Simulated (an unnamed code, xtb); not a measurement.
One start relaxed at several levels (xtb for GFN2-xTB, else the unnamed code in def2-TZVP; the unnamed code runs restricted): CH6F2Si2 (intended: SMILES FC[SiH2][SiH2]F), force-field geometry of the drawing.

```xyz
11

F      0.3754    -1.2004     2.5258
C     -0.3198    -0.5424     1.5297
Si     0.7878    -0.3132     0.0454
Si    -0.3413     0.7504    -1.5606
F     -0.8444     2.2546    -0.9886
H     -0.6491     0.4496     1.9016
H     -1.2070    -1.1419     1.2396
H      1.2231    -1.6274    -0.4500
H      1.9625     0.4840     0.4281
H     -1.5163    -0.0482    -1.9396
H      0.5290     0.9348    -2.7313
```
Charge 0, spin multiplicity 1.

Bonds are judged by distance (1.2 times the sum of covalent radii, 1.32 for bridging hydrogen, 1.5 where pieces are held stiffly; atoms across a flat four-ring of two O, N, S or halogen bridges, and doubly bridged s-block atoms, are not joined).

```csv
level,first stationary point,lowering from it (kcal/mol),final structure,point group,C–F bonds (Å),C–Si bonds (Å),F–Si bonds (Å),lowest mode (cm⁻¹),"rough cost (core-s, shared machine)"
GFN2-xTB,not proven a minimum (small imaginary modes left: 14i cm⁻¹),0.0,same bonds,C1,1.381,1.923,1.616,14i,-
PBE,minimum,0.0,same bonds,C1,1.410,1.912,1.628,44,200
B3LYP (VWN5),minimum,0.0,same bonds,C1,1.405,1.906,1.616,46,400
```

GFN2-xTB: Another start of this set ends 1.99 kcal/mol lower at this level (same bonds; that end against this one: another conformation, F–C–Si–Si torsions 47° against 176°; C1).
B3LYP (VWN5): Another start of this set ends 0.25 kcal/mol lower at this level (same bonds; that end against this one: another conformation, F–C–Si–Si torsions 56° against 179°; C1).
